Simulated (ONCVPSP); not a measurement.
Building the ONCV potential for Se (LDA (Perdew-Zunger), scalar-relativistic).

ONCVPSP 4.0.1 input, shortened (lines: element, Z, core and valence counts, functional; n l f; lmax; l rc ep ncon nbas qcut; lloc lpopt rc5 dvloc0; l nproj debl; icmod fcfact rcfact), LDA (Perdew-Zunger), scalar-relativistic:

```
  Se 34.00    6    2        3      upf
    1    0    2.00
    2    0    2.00
    2    1    6.00
    3    0    2.00
    3    1    6.00
    3    2   10.00
    4    0    2.00
    4    1    4.00
    2
    0    1.60    0.00    4    9    4.40
    1    1.85    0.00    5    8    4.20
    2    1.75    0.14    4    7    5.30
    4    5    1.55   -1.00
    0    3    0.60
    1    2    2.00
    2    3    1.10
    3    5.00    1.15
```

In the s channel the program set the typed energies aside and used -0.643, 0.250, 0.850 Ha.

Results:

```json
{"Cutoffs needed": "15 Ha and 79 Ha (the cutoffs (Ha) at which the residual kinetic energy of the hardest occupied pseudo-wave falls to 1 and 0.1 mHa per electron) The cutoffs count occupied waves only; projector 3 of the d channel, the hardest unoccupied one, needs 95 Ha at the loose tolerance.", "Ghost test": "ghosts flagged at negative energy: s at -1233.1 eV, d at -55.5 eV; GHOST(+) flagged for s at 145.4 eV; a true bound ghost makes a file unfit for plane-wave use", "Largest excitation error": "+12 meV (all-electron minus pseudo) for 4s2 4p1, out of 4 test configurations", "rms error of d²Exc/dni dnj": "6.45 mHa without and 3.00 mHa with the model core"}
```

Generation and tests took about 4.7 s on one core of a shared server CPU.
